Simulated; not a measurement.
Exchange energies: the exact (Fock) value of the Kohn-Sham orbitals and density-functional approximations, in hartree. Species: Yb2+ [Xe] 4f14; Li+ [He]; B4+ 1s1; Ge3+ [Ar] 3d10 4s1; Tc [Kr] 4d5 5s2. Calculated with a radial shooting solver on a logarithmic mesh with Libxc functionals: non-relativistic Kohn-Sham, exchange-only PBE, spin-polarised, spherical densities, point nucleus. Every spin shell is full or empty, so the densities are truly spherical. Functionals are evaluated on that one density, not self-consistently.

exact: Yb2+ -275.523; Li+ -1.63658; B4+ -1.55604; Ge3+ -76.5739; Tc -124.246
LDA: Yb2+ -265.04; Li+ -1.4095; B4+ -1.3353; Ge3+ -72.203; Tc -117.85
PBE: Yb2+ -275.28; Li+ -1.6150; B4+ -1.5249; Ge3+ -76.362; Tc -123.75
revPBE: Yb2+ -275.55; Li+ -1.6391; B4+ -1.5477; Ge3+ -76.531; Tc -123.95
PW86: Yb2+ -275.35; Li+ -1.6455; B4+ -1.5520; Ge3+ -76.765; Tc -124.16
AM05: Yb2+ -265.67; Li+ -1.4624; B4+ -1.3852; Ge3+ -72.605; Tc -118.32
SOGGA: Yb2+ -270.97; Li+ -1.5391; B4+ -1.4551; Ge3+ -74.645; Tc -121.29
B86b: Yb2+ -276.29; Li+ -1.6308; B4+ -1.5396; Ge3+ -76.744; Tc -124.31
TPSS: Yb2+ -275.15; Li+ -1.6429; B4+ -1.5568; Ge3+ -76.647; Tc -124.01
r2SCAN: Yb2+ -275.65; Li+ -1.6431; B4+ -1.5568; Ge3+ -76.636; Tc -124.18

Cost: 5 timed runs behind this took 0.08 to 0.34 s of wall time each (median 0.21 s), on one thread (processor not recorded).
